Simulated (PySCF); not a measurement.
**Identify the compound**

An unknown has the formula C7H11F3O. Its calculated NMR data are:

¹H NMR (400 MHz, computed): δ 4.62 (m, 2H), 1.31 (s, 9H).

¹³C{¹H} NMR (computed): δ 168.4 (C), 140.8 (C), 76.9 (C), 64.0 (CH2), 30.1 (CH3, 3C).

Method: σ from GIAO-PBE0/pcSseg-1, GFN2-xTB structure, in PySCF 2.14.0 with density-fitted response routines (one conformer, relativity neglected, fast rotation and ring inversion assumed for equivalent nuclei, in vacuum).

References, each an isolated molecule treated in the same way: ¹H, ¹³C against TMS.

Question: Which candidate is it?
A. CC(C)(C)OCC(F)=C(F)F
B. CC(C)C1(OC(F)(F)F)CC1
C. C=C(OC(F)(F)F)C(C)(C)C

Answer: A. 

The formula gives 1 degree of unsaturation (no ring in the answer). 5 carbon signals for 7 carbons: some carbons are equivalent by symmetry or fast rotation. Carbon types of the structure: 3 × C, 1 × CH2, 3 × CH3, which accounts for all hydrogens. δC 168.4, 140.8: fully substituted alkene carbon. δC 76.9: fully substituted sp3 carbon bonded to O; pulled downfield by the heteroatom. δC 64.0: allylic sp3 CH2 bonded to O; the inductive effect lowers its shielding. δC 30.1: methyl carbon; aliphatic region, no heteroatom directly attached. δH 4.62: hydrogen on an allylic sp3 CH2 bonded to O; its carbon carries O, which withdraws density.

The others: C=C(OC(F)(F)F)C(C)(C)C would give 3 signals for carbon-bound and other non-exchanging H, not 2; CC(C)C1(OC(F)(F)F)CC1 would give 4 signals for carbon-bound and other non-exchanging H, not 2.

Splittings by ¹⁹F in the carbon and heteronuclear signals aren't shown, as no couplings were computed. Shifts are as computed. Against solution values, carbons near 30 ppm lie about +3 ppm off and those near 130 ppm about +5 ppm. Of 1211 compounds with measured shifts, 218 miss one by over three times the rms of a fit or turn the order of signals round; such compounds aren't used in these exercises. No couplings were computed; multiplicities are counted from neighbouring protons, with m where these are inequivalent, close in shift, in a saturated or five-membered ring or joined by F or P, and br s for small geminal =CH2 splittings.

Timing: 3 timed runs behind this (PBE0/pcSseg-1 NMR shielding; inputs of 22 atoms) took 48 to 70 s of wall time each, on one thread of Arm Neoverse V1 (where recorded). Some hosts were shared with other jobs, which can slow a run.
